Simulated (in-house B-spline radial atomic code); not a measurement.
# Hs+: [Rn] 5f14 6d5 7s2

Computed with an all-electron radial atomic-structure program (B-spline basis): Dirac-Kohn-Sham PBEsol, spherical fractional occupations, Fermi nucleus of rms radius 5.96664 fm.

Screening seen three ways: the hydrogenic charge with the same mean radius, Z_r = [3n² - l(l+1)]/(2<r>), the one with the same energy, Z_e = n√(-2ε), and Slater's rules. Values are occupation-weighted means over j. An effective charge above Z reflects the relativistic contraction of the inner shells.

```tsv
shell	electrons	ε (eV)	<r> (bohr)	Z_r	Z_e	Slater
1s	2	-173430	0.01052	142.53	112.90	107.70
2s	2	-34622	0.0432	138.89	100.89	103.85
2p	6	-27791	0.04232	118.14	90.39	103.85
3s	2	-9180.2	0.1139	118.52	77.93	96.75
3p	6	-7311.8	0.1207	103.56	69.55	96.75
3d	10	-5660	0.1133	92.70	61.19	86.85
4s	2	-2567.3	0.2447	98.07	54.95	80.25
4p	6	-1950.4	0.2684	85.70	47.89	80.25
4d	10	-1347	0.281	74.72	39.80	68.85
4f	14	-835.65	0.2686	67.02	31.35	57.45
5s	2	-643.18	0.4881	76.82	34.38	50.35
5p	6	-436.76	0.5543	65.85	28.33	50.35
5d	10	-226.67	0.6385	54.04	20.41	36.85
6s	2	-113.79	1.028	52.54	17.35	18.35
6p	6	-60.856	1.276	41.54	12.69	18.35
5f	14	-52.207	0.8048	39.14	9.79	25.45
7s	2	-15.743	2.601	28.26	7.53	4.60
6d	5	-14.236	1.962	25.99	6.14	6.60
```

The least bound orbital is 6d5/2 at -13.38 eV, while the most diffuse is 7s1/2 (<r> = 2.601 bohr against 2.018 bohr): energy order and size order differ.

Spin-orbit splittings of the orbital energies (j = l + 1/2 above j = l - 1/2 when positive): 2p 8827 eV, 3p 2116 eV, 3d 378.2 eV, 4p 593.8 eV, 4d 99.59 eV, 4f 28.83 eV, 5p 164.9 eV, 5d 23.79 eV, 6p 30.66 eV, 5f 4.496 eV, 6d 2.146 eV.

For the 1s electron the small component carries 18.7 % of the norm, the zero-frequency Breit interaction raises the level by 915.1 eV, self-energy by 702.9 eV, and vacuum polarisation lowers it by 229.8 eV.

Time and hardware: the calculation behind this took 3.5 s of wall time on one thread (processor not recorded).
